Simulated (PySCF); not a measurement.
Isomers of C7H13OP, mass 144.070 u with the commonest isotopes. Level of theory: PBE0/pcSseg-1 in PySCF (dipole) on a GFN2-xTB geometry, gas phase. One conformer each, none proved a minimum here; rigid rotors.

Question: Order these by dipole moment, largest first.
A. `[CH3:1][C:2](=[O:3])[P:4]([CH3:5])[CH:6]1[CH2:7][CH2:8][CH2:9]1` with C1–C2–P4–C5 179°, C2–P4–C6–C7 167°, P4–C6–C7–C8 132°, C6–C7–C8–C9 -12°, C7–C8–C9–C6 12°, P4–C6–C9–C8 -129°
B. `[CH:1]#[C:2][CH2:3][P@@:4]([CH3:5])(=[O:6])[CH:7]([CH3:8])[CH3:9]` with C2–C3–P4–C5 60°, C3–P4–C7–C8 -63°
C. `[CH3:1][C@H:2]1[CH2:3][P@:4](=[O:5])([CH:6]2[CH2:7][CH2:8]2)[CH2:9]1` with C3–P4–C6–C7 105°, C1–C2–C3–P4 139°, C2–C3–P4–O5 -133°, P4–C6–C7–C8 106°, C3–P4–C9–C2 14°
D. `[CH:1]#[C:2][CH2:3][P:4]([CH3:5])[CH2:6][CH2:7][O:8][CH3:9]` with C2–C3–P4–C5 170°, C3–P4–C6–C7 -164°, P4–C6–C7–O8 -40°, C6–C7–O8–C9 171°
E. `[CH3:1][C:2]1=[C:3]([CH3:4])[CH2:5][P:6]([CH3:7])(=[O:8])[CH2:9]1` with C2–C3–C5–P6 -19°, C3–C5–P6–C7 -82°, C5–P6–C9–C2 -25°, C1–C2–C9–P6 -162°
F. `[CH2:1]=[CH:2][P@@:3]([CH3:4])(=[O:5])[CH:6]1[CH2:7][CH2:8][CH2:9]1` with C1–C2–P3–C4 -127°, C2–P3–C6–C7 -173°, P3–C6–C7–C8 125°, C6–C7–C8–C9 -10°, C7–C8–C9–C6 10°, P3–C6–C9–C8 -125°
G. `[CH3:1][CH2:2][P:3]1[CH2:4][CH2:5][C:6](=[O:7])[CH2:8][CH2:9]1` with C1–C2–P3–C4 174°, C2–P3–C4–C5 -162°, P3–C4–C5–C6 65°, C4–C5–C6–O7 119°, C5–C6–C8–C9 61°
H. `[CH3:1][P:2]([CH3:3])(=[O:4])[C:5]1=[CH:6][CH2:7][CH2:8][CH2:9]1` with C1–P2–C5–C6 123°, C5–C6–C7–C8 12°, C6–C7–C8–C9 -20°, C7–C8–C9–C5 20°, P2–C5–C9–C8 168°

Answer: E (4.52 D), H (4.18 D), C (3.98 D), F (3.60 D), B (3.44 D), G (2.64 D), A (2.31 D), D (1.94 D).

Question: Order these by rotational constant A, largest first.
A. `[CH2:1]=[CH:2][P@@:3]([CH3:4])(=[O:5])[CH:6]1[CH2:7][CH2:8][CH2:9]1` with C1–C2–P3–C4 -127°, C2–P3–C6–C7 -173°, P3–C6–C7–C8 125°, C6–C7–C8–C9 -10°, C7–C8–C9–C6 10°, P3–C6–C9–C8 -125°
B. `[CH:1]#[C:2][CH2:3][P:4]([CH3:5])[CH2:6][CH2:7][O:8][CH3:9]` with C2–C3–P4–C5 170°, C3–P4–C6–C7 -164°, P4–C6–C7–O8 -40°, C6–C7–O8–C9 171°
C. `[CH3:1][P:2]([CH3:3])(=[O:4])[C:5]1=[CH:6][CH2:7][CH2:8][CH2:9]1` with C1–P2–C5–C6 123°, C5–C6–C7–C8 12°, C6–C7–C8–C9 -20°, C7–C8–C9–C5 20°, P2–C5–C9–C8 168°
D. `[CH3:1][C:2]1=[C:3]([CH3:4])[CH2:5][P:6]([CH3:7])(=[O:8])[CH2:9]1` with C2–C3–C5–P6 -19°, C3–C5–P6–C7 -82°, C5–P6–C9–C2 -25°, C1–C2–C9–P6 -162°
E. `[CH:1]#[C:2][CH2:3][P@@:4]([CH3:5])(=[O:6])[CH:7]([CH3:8])[CH3:9]` with C2–C3–P4–C5 60°, C3–P4–C7–C8 -63°
F. `[CH3:1][C@H:2]1[CH2:3][P@:4](=[O:5])([CH:6]2[CH2:7][CH2:8]2)[CH2:9]1` with C3–P4–C6–C7 105°, C1–C2–C3–P4 139°, C2–C3–P4–O5 -133°, P4–C6–C7–C8 106°, C3–P4–C9–C2 14°

Answer: F (3042 MHz), C (2501 MHz), B (2376 MHz), D (2244 MHz), A (2163 MHz), E (1714 MHz).

Question: Order these by rotational constant C, smallest first.
A. `[CH:1]#[C:2][CH2:3][P@@:4]([CH3:5])(=[O:6])[CH:7]([CH3:8])[CH3:9]` with C2–C3–P4–C5 60°, C3–P4–C7–C8 -63°
B. `[CH:1]#[C:2][CH2:3][P:4]([CH3:5])[CH2:6][CH2:7][O:8][CH3:9]` with C2–C3–P4–C5 170°, C3–P4–C6–C7 -164°, P4–C6–C7–O8 -40°, C6–C7–O8–C9 171°
C. `[CH3:1][C:2](=[O:3])[P:4]([CH3:5])[CH:6]1[CH2:7][CH2:8][CH2:9]1` with C1–C2–P4–C5 179°, C2–P4–C6–C7 167°, P4–C6–C7–C8 132°, C6–C7–C8–C9 -12°, C7–C8–C9–C6 12°, P4–C6–C9–C8 -129°
D. `[CH3:1][CH2:2][P:3]1[CH2:4][CH2:5][C:6](=[O:7])[CH2:8][CH2:9]1` with C1–C2–P3–C4 174°, C2–P3–C4–C5 -162°, P3–C4–C5–C6 65°, C4–C5–C6–O7 119°, C5–C6–C8–C9 61°
E. `[CH3:1][P:2]([CH3:3])(=[O:4])[C:5]1=[CH:6][CH2:7][CH2:8][CH2:9]1` with C1–P2–C5–C6 123°, C5–C6–C7–C8 12°, C6–C7–C8–C9 -20°, C7–C8–C9–C5 20°, P2–C5–C9–C8 168°
F. `[CH2:1]=[CH:2][P@@:3]([CH3:4])(=[O:5])[CH:6]1[CH2:7][CH2:8][CH2:9]1` with C1–C2–P3–C4 -127°, C2–P3–C6–C7 -173°, P3–C6–C7–C8 125°, C6–C7–C8–C9 -10°, C7–C8–C9–C6 10°, P3–C6–C9–C8 -125°

Answer: B (639.3 MHz), D (726.0 MHz), C (768.5 MHz), E (831.9 MHz), F (882.8 MHz), A (954.4 MHz).

| SMILES | point group | Ia (u·Å²) | Ib (u·Å²) | Ic (u·Å²) | κ | μa (D) | μb (D) | μc (D) |
| --- | --- | --- | --- | --- | --- | --- | --- | --- |
| CP(C)(=O)C1=CCCC1 | C1 | 202.09 | 556.89 | 607.49 | -0.91 | 2.21 | 3.54 | 0.11 |
| C[C@H]1C[P@](=O)(C2CC2)C1 | Cs | 166.11 | 585.73 | 618.58 | -0.96 | 1.31 | 3.76 | 0.03 |
| C#CC[P@@](C)(=O)C(C)C | C1 | 294.78 | 452.85 | 529.54 | -0.57 | 1.81 | 1.75 | 2.34 |
| C#CCP(C)CCOC | C1 | 212.66 | 662.07 | 790.48 | -0.86 | 1.57 | 0.46 | 1.05 |
| C=C[P@@](C)(=O)C1CCC1 | C1 | 233.62 | 479.41 | 572.45 | -0.73 | 0.09 | 0.02 | 3.59 |
| CC1=C(C)CP(C)(=O)C1 | Cs | 225.24 | 490.98 | 569.26 | -0.79 | 3.94 | 0.00 | 2.21 |
| CCP1CCC(=O)CC1 | C1 | 167.45 | 614.83 | 696.10 | -0.92 | 2.60 | 0.33 | 0.31 |
| CC(=O)P(C)C1CCC1 | C1 | 231.68 | 513.57 | 657.62 | -0.69 | 2.05 | 1.02 | 0.31 |

Time and hardware: 8 timed runs behind this (PBE0/pcSseg-1 NMR shielding; inputs of 22 atoms) took 41 s to 2.3 min of wall time each (median 75 s), on one thread of Arm Neoverse V1 or Arm Neoverse V2 (where recorded). Some hosts were shared with other jobs.
